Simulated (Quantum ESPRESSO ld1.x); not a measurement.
ld1.x (Quantum ESPRESSO 7.5) input

```
 &input
    atom='Cf',
    iswitch=1,
    rel=2,
    dft='REVPBE',
    config='[Rn] 5f9 6d1 7s1',
    rel_dist='energy',
    verbosity='high',
    lsmall=.true.,
    prefix='ld1',
    max_out_wfc=37,
    file_charge='ld1.rho',
 /
```

It prints (banner and zero overlaps left out):

```
     Program LD1 v.7.5 starts

     --------------------------- All-electron run ----------------------------

     dirac relativistic calculation

     atomic number is 98.00
     dft =REVPBE   lsd =0 sic =0 latt =0  beta=0.20 tr2=1.0E-14
     Exchange-correlation= REVPBE
                           (   1   4   4   4   0   0   0)
     mesh =2149 r(mesh) =  99.38811 a.u. xmin = -8.00 dx = 0.00800
     1 Ry =  13.60569312 eV, c = 137.03599908

     n l j   nl                  e(Ry)          e(Ha)          e(eV)
     Spin orbit split results
     1 0 0.5 1S 1( 2.00)   -9956.665096302   -4978.332548151-135467.3298287
     2 0 0.5 2S 1( 2.00)   -1906.022983525    -953.011491762 -25932.7637992
     2 1 0.5 2P 1( 2.00)   -1840.480592775    -920.240296387 -25041.0141441
     2 1 1.5 2P 1( 4.00)   -1452.917195581    -726.458597790 -19767.9454962
     3 0 0.5 3S 1( 2.00)    -491.190672445    -245.595336223  -6682.9895542
     3 1 0.5 3P 1( 2.00)    -461.607770196    -230.803885098  -6280.4936645
     3 1 1.5 3P 1( 4.00)    -370.813325213    -185.406662606  -5045.1723088
     4 0 0.5 4S 1( 2.00)    -130.200167662     -65.100083831  -1771.4635258
     4 1 0.5 4P 1( 2.00)    -116.666222762     -58.333111381  -1587.3248247
     4 1 1.5 4P 1( 4.00)     -92.247267192     -46.123633596  -1255.0880089
     3 2 1.5 3D 1( 4.00)    -325.599551792    -162.799775896  -4430.0075827
     3 2 2.5 3D 1( 6.00)    -307.919037412    -153.959518706  -4189.4519297
     5 0 0.5 5S 1( 2.00)     -30.251210480     -15.125605240   -411.5886864
     5 1 0.5 5P 1( 2.00)     -24.763939259     -12.381969630   -336.9305581
     5 1 1.5 5P 1( 4.00)     -18.561335340      -9.280667670   -252.5398326
     4 2 1.5 4D 1( 4.00)     -71.223981609     -35.611990805   -969.0516368
     4 2 2.5 4D 1( 6.00)     -66.849168362     -33.424584181   -909.5292703
     6 0 0.5 6S 1( 2.00)      -4.843418134      -2.421709067    -65.8980608
     5 2 1.5 5D 1( 4.00)     -10.613620354      -5.306810177   -144.4056615
     5 2 2.5 5D 1( 6.00)      -9.691024061      -4.845512030   -131.8530994
     4 3 2.5 4F 1( 6.00)     -39.156098582     -19.578049291   -532.7458612
     4 3 3.5 4F 1( 8.00)     -37.957166223     -18.978583112   -516.4335555
     6 1 0.5 6P 1( 2.00)      -3.213051979      -1.606525989    -43.7157992
     6 1 1.5 6P 1( 4.00)      -2.221644432      -1.110822216    -30.2270124
     5 3 2.5 5F 1( 6.00)      -1.112835370      -0.556417685    -15.1408965
     5 3 3.5 5F 1( 3.00)      -0.987606816      -0.493803408    -13.4370753
     6 2 1.5 6D 1( 1.00)      -0.584359909      -0.292179954     -7.9506216
     6 2 2.5 6D 1( 0.00)      -0.530698641      -0.265349321     -7.2205229
     7 0 0.5 7S 1( 1.00)      -0.732716023      -0.366358012     -9.9691094
     Averaged results
     1 0     1S 1( 2.00)   -9956.665096302   -4978.332548151-135467.3298287
     2 0     2S 1( 2.00)   -1906.022983525    -953.011491762 -25932.7637992
     2 1     2P 1( 6.00)   -1582.104994646    -791.052497323 -21525.6350455
     3 0     3S 1( 2.00)    -491.190672445    -245.595336223  -6682.9895542
     3 1     3P 1( 6.00)    -401.078140207    -200.539070104  -5456.9460940
     4 0     4S 1( 2.00)    -130.200167662     -65.100083831  -1771.4635258
     4 1     4P 1( 6.00)    -100.386919049     -50.193459524  -1365.8336141
     3 2     3D 1(10.00)    -314.991243164    -157.495621582  -4285.6741909
     5 0     5S 1( 2.00)     -30.251210480     -15.125605240   -411.5886864
     5 1     5P 1( 6.00)     -20.628869980     -10.314434990   -280.6700744
     4 2     4D 1(10.00)     -68.599093661     -34.299546831   -933.3382169
     6 0     6S 1( 2.00)      -4.843418134      -2.421709067    -65.8980608
     5 2     5D 1(10.00)     -10.060062578      -5.030031289   -136.8741242
     4 3     4F 1(14.00)     -38.470994377     -19.235497189   -523.4245436
     6 1     6P 1( 6.00)      -2.552113615      -1.276056807    -34.7232747
     5 3     5F 1( 9.00)      -1.041276196      -0.520638098    -14.1672844
     6 2     6D 1( 1.00)      -0.552163148      -0.276081574     -7.5125624
     7 0     7S 1( 1.00)      -0.732716023      -0.366358012     -9.9691094

     final scf error:  9.6E-16 reached in  37 iterations

     Etot =  -66219.025612 Ry,  -33109.512806 Ha, -900955.741378 eV

     Ekin =   84597.207322 Ry,   42298.603661 Ha, 1151003.641885 eV
     Encl = -174122.539546 Ry,  -87061.269773 Ha,-2369057.838853 eV
     Eh   =   24386.430176 Ry,   12193.215088 Ha,  331794.285333 eV
     Exc  =   -1080.123564 Ry,    -540.061782 Ha,  -14695.829743 eV

     normalization and overlap integrals

     s(1S/1S) =  1.000000  <r> =   0.0124  <r2> =    0.0002  r(max) =   0.0072
     LC norm =  0.85143468 + SC norm =  0.14856532 =  1.00000000
     s(2S/2S) =  1.000000  <r> =   0.0511  <r2> =    0.0032  r(max) =   0.0438
     LC norm =  0.96454691 + SC norm =  0.03545309 =  1.00000000
     s(2P/2P) =  1.000000  <r> =   0.0410  <r2> =    0.0022  r(max) =   0.0315
     LC norm =  0.96443743 + SC norm =  0.03556258 =  1.00000000
     s(2P/2P) =  1.000000  <r> =   0.0521  <r2> =    0.0033  r(max) =   0.0404
     LC norm =  0.97080057 + SC norm =  0.02919943 =  1.00000000
     s(3S/3S) =  1.000000  <r> =   0.1334  <r2> =    0.0205  r(max) =   0.1238
     LC norm =  0.98772766 + SC norm =  0.01227234 =  1.00000000
     s(3P/3P) =  1.000000  <r> =   0.1249  <r2> =    0.0184  r(max) =   0.1152
     LC norm =  0.98778055 + SC norm =  0.01221945 =  1.00000000
     s(3P/3P) =  1.000000  <r> =   0.1448  <r2> =    0.0244  r(max) =   0.1341
     LC norm =  0.98966028 + SC norm =  0.01033972 =  1.00000000
     s(4S/4S) =  1.000000  <r> =   0.2883  <r2> =    0.0940  r(max) =   0.2756
     LC norm =  0.99543692 + SC norm =  0.00456308 =  1.00000000
     s(4P/4P) =  1.000000  <r> =   0.2858  <r2> =    0.0931  r(max) =   0.2712
     LC norm =  0.99554575 + SC norm =  0.00445425 =  1.00000000
     s(4P/4P) =  1.000000  <r> =   0.3240  <r2> =    0.1192  r(max) =   0.3082
     LC norm =  0.99626709 + SC norm =  0.00373291 =  1.00000000
     s(3D/3D) =  1.000000  <r> =   0.1244  <r2> =    0.0182  r(max) =   0.1030
     LC norm =  0.98976461 + SC norm =  0.01023539 =  1.00000000
     s(3D/3D) =  1.000000  <r> =   0.1301  <r2> =    0.0197  r(max) =   0.1072
     LC norm =  0.99021292 + SC norm =  0.00978708 =  1.00000000
     s(5S/5S) =  1.000000  <r> =   0.5894  <r2> =    0.3886  r(max) =   0.5661
     LC norm =  0.99844267 + SC norm =  0.00155733 =  1.00000000
     s(5P/5P) =  1.000000  <r> =   0.6088  <r2> =    0.4164  r(max) =   0.5752
     LC norm =  0.99854716 + SC norm =  0.00145284 =  1.00000000
     s(5P/5P) =  1.000000  <r> =   0.6892  <r2> =    0.5333  r(max) =   0.6486
     LC norm =  0.99881348 + SC norm =  0.00118652 =  1.00000000
     s(4D/4D) =  1.000000  <r> =   0.3182  <r2> =    0.1167  r(max) =   0.2961
     LC norm =  0.99648341 + SC norm =  0.00351659 =  1.00000000
     s(4D/4D) =  1.000000  <r> =   0.3293  <r2> =    0.1247  r(max) =   0.3058
     LC norm =  0.99665098 + SC norm =  0.00334902 =  1.00000000
     s(6S/6S) =  1.000000  <r> =   1.2940  <r2> =    1.8717  r(max) =   1.1818
     LC norm =  0.99961818 + SC norm =  0.00038182 =  1.00000000
     s(5D/5D) =  1.000000  <r> =   0.7569  <r2> =    0.6507  r(max) =   0.6914
     LC norm =  0.99902491 + SC norm =  0.00097509 =  1.00000000
     s(5D/5D) =  1.000000  <r> =   0.7845  <r2> =    0.6990  r(max) =   0.7139
     LC norm =  0.99908333 + SC norm =  0.00091667 =  1.00000000
     s(4F/4F) =  1.000000  <r> =   0.3132  <r2> =    0.1142  r(max) =   0.2564
     LC norm =  0.99699349 + SC norm =  0.00300651 =  1.00000000
     s(4F/4F) =  1.000000  <r> =   0.3185  <r2> =    0.1179  r(max) =   0.2605
     LC norm =  0.99706262 + SC norm =  0.00293738 =  1.00000000
     s(6P/6P) =  1.000000  <r> =   1.4406  <r2> =    2.3355  r(max) =   1.2802
     LC norm =  0.99969455 + SC norm =  0.00030545 =  1.00000000
     s(6P/6P) =  1.000000  <r> =   1.7016  <r2> =    3.2665  r(max) =   1.4904
     LC norm =  0.99978286 + SC norm =  0.00021714 =  1.00000000
     s(5F/5F) =  1.000000  <r> =   1.1317  <r2> =    1.5695  r(max) =   0.8582
     LC norm =  0.99952059 + SC norm =  0.00047941 =  1.00000000
     s(5F/5F) =  1.000000  <r> =   1.1697  <r2> =    1.6872  r(max) =   0.8790
     LC norm =  0.99954515 + SC norm =  0.00045485 =  1.00000000
     s(6D/6D) =  1.000000  <r> =   2.7092  <r2> =    8.6749  r(max) =   2.0689
     LC norm =  0.99991807 + SC norm =  0.00008193 =  1.00000000
     s(6D/6D) =  1.000000  <r> =   2.8939  <r2> =    9.9107  r(max) =   2.1881
     LC norm =  0.99992911 + SC norm =  0.00007089 =  1.00000000
     s(7S/7S) =  1.000000  <r> =   3.4706  <r2> =   13.5371  r(max) =   3.0133
     LC norm =  0.99994997 + SC norm =  0.00005003 =  1.00000000

     LC charge = 96.11858600 + SC charge =  0.88141400 = 97.00000000

     ------------------------ End of All-electron run ------------------------
```

Run on one thread of a shared host, so times are rough (Intel(R) Xeon(R) Processor @ 2.60GHz): 0.66 s of CPU time, 1.8 s wall, 37 iterations on 2149 mesh points.
